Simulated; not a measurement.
Ti4+, configuration [Ar]. All-electron calculation, Dirac Kohn-Sham, OLYP, spin-unpolarised, spherical densities, point nucleus. Program: a radial shooting solver on a logarithmic mesh with Libxc functionals.

Unscreened Slater integrals over Kohn-Sham orbitals (cm^-1). Large and small components are both included. Empty in this configuration: 3d3/2.

integral,value
"F0(3p3/2,3p3/2)",192670
"F2(3p3/2,3p3/2)",97680
"F0(3p3/2,3p1/2)",193280
"G2(3p3/2,3p1/2)",97933
"F0(3p3/2,3s1/2)",197570
"G1(3p3/2,3s1/2)",131970
"F0(3p3/2,2p3/2)",260290
"F2(3p3/2,2p3/2)",51744
"G0(3p3/2,2p3/2)",20466
"G2(3p3/2,2p3/2)",21236
"F0(3p3/2,3d3/2)",182140
"F2(3p3/2,3d3/2)",88855
"G1(3p3/2,3d3/2)",109850
"G3(3p3/2,3d3/2)",67552
"F0(3p1/2,3p1/2)",193900
"F0(3p1/2,3s1/2)",198220
"G1(3p1/2,3s1/2)",132370
"F0(3p1/2,2p3/2)",261790
"G2(3p1/2,2p3/2)",21253
"F0(3p1/2,3d3/2)",182680
"G1(3p1/2,3d3/2)",110310
"F0(3s1/2,3s1/2)",202960
"F0(3s1/2,2p3/2)",268730
"G1(3s1/2,2p3/2)",22247
"F0(3s1/2,3d3/2)",186640
"G2(3s1/2,3d3/2)",84863
"F0(2p3/2,2p3/2)",691250
"F2(2p3/2,2p3/2)",324460
"F0(2p3/2,3d3/2)",235740
"F2(2p3/2,3d3/2)",44717
"G1(2p3/2,3d3/2)",32138
"G3(2p3/2,3d3/2)",18203
"F0(3d3/2,3d3/2)",173780
"F2(3d3/2,3d3/2)",83784

The calculation behind this took 0.11 s of wall time on one thread (processor not recorded).
